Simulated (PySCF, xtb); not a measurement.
CH5FO3Si, SMILES CO[Si](O)(O)F. The values are those of a single conformer.

Harmonic wavenumbers (cm⁻¹) from GFN2-xTB run with xtb 6.7.1 at its own minimum, in rising order: 75, 101, 141, 197, 220, 264, 280, 298, 311, 372, 715, 810, 841, 859, 947, 1000, 1131, 1144, 1178, 1411, 1472, 1481, 2969, 2981, 2994, 3678, 3691.

Q: What does PySCF 2.14.0 with PBE-D3(BJ)/def2-SVP give at its own minimum? (Estimate from the structure and the level; the computed values follow.)

A: 43, 83, 94, 146, 198, 273, 294, 335, 354, 398, 694, 773, 796, 892, 936, 982, 1123, 1135, 1175, 1420, 1423, 1427, 2936, 3015, 3052, 3776, 3781. Paired by order, the mean absolute difference is 34 cm⁻¹ and the zero-point energies are 45.1 and 45.1 kcal/mol.
